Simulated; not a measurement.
Mo V, configuration [Kr] 4d2. Method: Dirac Kohn-Sham, Wu-Cohen GGA, spin-unpolarised, spherical densities, point nucleus; open shells are shared between the two j in proportion to 2j + 1; computed with a radial shooting solver on a logarithmic mesh with Libxc functionals.

Normalised radial functions P(r) = r R(r) (large component), r in bohr:

r,4s1/2
0.005701,0.1487
0.006531,0.1628
0.007543,0.1779
0.008711,0.1928
0.009981,0.2061
0.01153,0.2186
0.01331,0.2284
0.01525,0.2341
0.01761,0.2349
0.02034,0.2286
0.0233,0.2145
0.02691,0.1892
0.03108,0.1517
0.03561,0.1042
0.04113,0.0407
0.0475,-0.0347
0.05441,-0.1142
0.06284,-0.2015
0.07258,-0.2839
0.08315,-0.3473
0.09603,-0.3871
0.1109,-0.3860
0.1281,-0.3336
0.1467,-0.2326
0.1695,-0.0750
0.1957,0.1190
0.2242,0.3105
0.259,0.4862
0.2991,0.5933
0.3426,0.5993
0.3957,0.4858
0.457,0.2528
0.5236,-0.0498
0.6046,-0.4074
0.6983,-0.7402
0.8,-0.9772
0.9239,-1.1064
1.067,-1.0973
1.222,-0.9786
1.412,-0.7787
1.63,-0.5544
1.868,-0.3611
2.157,-0.2024
2.491,-0.0987
2.877,-0.0414
3.297,-0.0155
3.807,-0.0045
4.397,-0.0010
5.037,-0.0002
5.818,0.0000
6.719,0.0000
7.697,0.0000
8.89,0.0000

4s1/2: eigenvalue -111.25 eV, 3 radial nodes at r = 0.0446, 0.180, 0.513 bohr, <r> = 1.09 bohr, 90 % of the charge inside 1.58 bohr.

The calculation behind this took 0.12 s of wall time on one thread (processor not recorded).
